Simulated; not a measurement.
Species: Cf96+. Configuration: [He].

Calculated with a radial shooting solver on a logarithmic mesh with Libxc functionals: scalar-relativistic Kohn-Sham, LDA (Slater exchange, VWN5 correlation), spin-polarised, spherical densities, finite nucleus; Fermi nuclear charge, rms radius 5.84 fm (estimated from 0.836 A^(1/3) + 0.57 fm).

Energy parts (hartree):
total: -11190.7628
kinetic: 15820.3724
electron-nucleus: -27098.9868
Hartree: 156.3554
exchange-correlation: -68.5038

Orbitals (lengths in bohr, moments of r in powers of bohr; <r^-3> diverges for s and p1/2):
orbital  occ.  eigenvalue (hartree)      <r^2>      <r^4>  <r^-3>
1s          2             -5528.572  0.0002160  1.358e-07       -

The highest occupied level is 1s at -150440 eV. For comparison, the ionisation energy in NIST's Atomic Spectra Database is 150593 eV (theoretical). In exact Kohn-Sham theory the highest level is minus the ionisation energy, but local and semilocal functionals leave it too shallow, through self-interaction and a potential that decays too fast; potentials with the right tail come closer.

Beside tabulated values, note that scalar-relativistic runs lack spin-orbit coupling.

Run time: the calculation behind this needed 0.04 s of wall time on one thread (processor not recorded).
